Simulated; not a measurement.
Reactions of CH5BOSi, SMILES `O=CB[SiH3]`.

Computed with an electronic-structure code on PBE0-D4/def2-TZVP structures; ΔE is electronic, products minus reactants. CBS: MP2 limit from def2 TZ/QZ plus the TZ coupled-cluster correction, frozen cores. This one scheme is used for every species. Functionals use def2-TZVPP. def2 core potentials past Kr. For Br, Ga, Ge, Te outer-core shells are correlated without core-valence functions, which leaves a few kJ/mol of doubt a bond. Scalar relativity is left out up to krypton. One conformer a species, not always the lowest.

```json
{"reaction": "`O=CB[SiH3]` + `CN(C)C=O` → `CN(C)B[SiH3]` + `O=CC=O`", "CCSD(T)/CBS(def2) (kJ/mol)": "-92"}
{"reaction": "`O=CB[SiH3]` + `[OH][Ge][F]` → `[F][Ge][O][SiH3]` + `BC=O`", "CCSD(T)/CBS(def2) (kJ/mol)": "-106"}
{"reaction": "`O=CB[SiH3]` + `[OH][GaH][Br]` → `[SiH3][O][GaH][Br]` + `BC=O`", "CCSD(T)/CBS(def2) (kJ/mol)": "?"}
{"reaction": "`O=CB[SiH3]` + `O=CO[SiH2]F` → `O=C([SiH3])O[SiH2]F` + `BC=O`", "CCSD(T)/CBS(def2) (kJ/mol)": "3"}
{"reaction": "`O=CB[SiH3]` + `[OH][Ga]([F])[F]` → `[F][Ga]([F])[O][SiH3]` + `BC=O`", "CCSD(T)/CBS(def2) (kJ/mol)": "?"}
{"reaction": "`O=CB[SiH3]` + `FB1CC1` → `[SiH3]BB1CC1` + `O=CF`", "CCSD(T)/CBS(def2) (kJ/mol)": "71"}
{"reaction": "`O=CB[SiH3]` + `C=NC[TeH]` → `O=CB[TeH]` + `C=NC[SiH3]`", "CCSD(T)/CBS(def2) (kJ/mol)": "-115"}
{"reaction": "`O=CB[SiH3]` + `N[SiH2]O[SiH3]` → `[SiH3]N[SiH2]O[SiH3]` + `BC=O`", "CCSD(T)/CBS(def2) (kJ/mol)": "-66"}
{"reaction": "`O=CB[SiH3]` + `C[O][Al]([OH])[F]` → `[OH][Al]([F])[O][SiH3]` + `CBC=O`", "CCSD(T)/CBS(def2) (kJ/mol)": "-233"}
{"reaction": "`O=CB[SiH3]` + `CCCOCF` → `FCOB[SiH3]` + `CCCC=O`", "CCSD(T)/CBS(def2) (kJ/mol)": "?"}
```

(1) Fill in the missing values. (An estimate is asked.)

Largest T1 diagnostic: 0.021, for `BC=O`.

Results:

(1) Computed: `O=CB[SiH3]` + `[OH][GaH][Br]` → `[SiH3][O][GaH][Br]` + `BC=O`: -108.6 kJ/mol; `O=CB[SiH3]` + `[OH][Ga]([F])[F]` → `[F][Ga]([F])[O][SiH3]` + `BC=O`: -105.9 kJ/mol; `O=CB[SiH3]` + `CCCOCF` → `FCOB[SiH3]` + `CCCC=O`: -195.4 kJ/mol.

Wall times of runs on species here (4 to 15 atoms): PBE0-D4/def2-TZVPP single point (27 runs), 0.4 to 7 s each on 2 to 4 threads, plus one NVIDIA H100 GPU for 2 of the runs; PBE0-D4/def2-TZVP relaxation (27 runs), 2.5 s to 5.3 min each on 2 to 4 threads, plus one NVIDIA H100 GPU for 2 of the runs; CCSD(T)/def2-TZVPP single point (27 runs), 1.4 s to 7.4 min each on 2 to 4 threads, plus one NVIDIA H100 GPU for 3 of the runs; PBE0-D4/def2-TZVP vibrational analysis (20 runs), 5.5 s to 5.1 min each on 2 to 4 threads. They ran on various AMD EPYC, Arm Neoverse and Intel Xeon processors (where recorded). Some hosts and some GPUs were shared, and the program was a development build.
